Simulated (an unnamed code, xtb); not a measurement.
CH5F2NO2W: where a starting geometry ends

The starting geometry of this gas-phase singlet is a given trial structure shaken by 0.3 Å.

```xyz
12

C     0.1694   -1.1132    1.4216
F    -1.1423    1.2967    0.3357
F     2.6797   -0.1946   -1.0593
N     1.3081   -0.2318    0.1853
O    -0.8736   -1.2716   -1.9815
O    -0.4857    2.9631   -1.1109
W     0.4803    0.3524   -0.8679
H    -0.5636   -2.0052    2.0501
H     0.8757   -1.8936    2.2756
H     0.6850    0.0663    2.2292
H    -1.7929   -2.1760   -1.1386
H     0.1141    3.2825   -1.5439
```

**Question.** One run relaxed it with r2SCAN-D4/def2-SVP. What is a likely outcome?

**Answer.** It ends as a structure given below by its coordinates. Distances that change by over a tenth: C1–N4 (1.90 → 1.42 Å), C1–W7 (2.74 → 3.14 Å), C1–H8 (1.31 → 1.10 Å), C1–H9 (1.36 → 1.10 Å), C1–H10 (1.52 → 1.10 Å), F2–W7 (2.23 → 1.88 Å), F3–W7 (2.27 → 1.91 Å). Contacts that close: O5–H11 (1.54 → 0.97 Å).

The energy falls by 25.05 eV over 31 steps:

| step | E − E(last) (eV) |
| --- | --- |
| 1 | 25.046 |
| 4 | 5.456 |
| 8 | 0.726 |
| 11 | 0.242 |
| 14 | 0.008 |
| 18 | 0.001 |
| 21 | 0.001 |
| 24 | 0.000 |
| 28 | 0.000 |
| 31 | 0.000 |

Final geometry (Å):

| atom | x (Å) | y (Å) | z (Å) |
| --- | --- | --- | --- |
| C | 0.5706 | -0.8732 | 1.9631 |
| F | -2.0148 | 1.0450 | -0.4412 |
| F | 1.3755 | 0.1115 | -1.6857 |
| N | 0.1152 | -0.4128 | 0.7026 |
| O | -1.0099 | -0.9270 | -1.9739 |
| O | 0.2721 | 2.1955 | -0.7928 |
| W | -0.2953 | 0.3653 | -0.7866 |
| H | -0.0324 | -1.7315 | 2.3057 |
| H | 1.6244 | -1.1968 | 1.8960 |
| H | 0.5017 | -0.0753 | 2.7227 |
| H | -0.8214 | -1.8698 | -2.0590 |
| H | 1.1687 | 2.4441 | -1.0554 |

From the same start GFN2-xTB reaches the same bonding as this run.

From so rough a start the end depends on the optimiser's path, so another program may land elsewhere. No frequencies were run, so the end isn't proven a minimum. Atoms past krypton carry core potentials, without spin–orbit terms. Run with the unnamed code, 3.1 min on 2 threads of Arm Neoverse V2, with other jobs on the host.
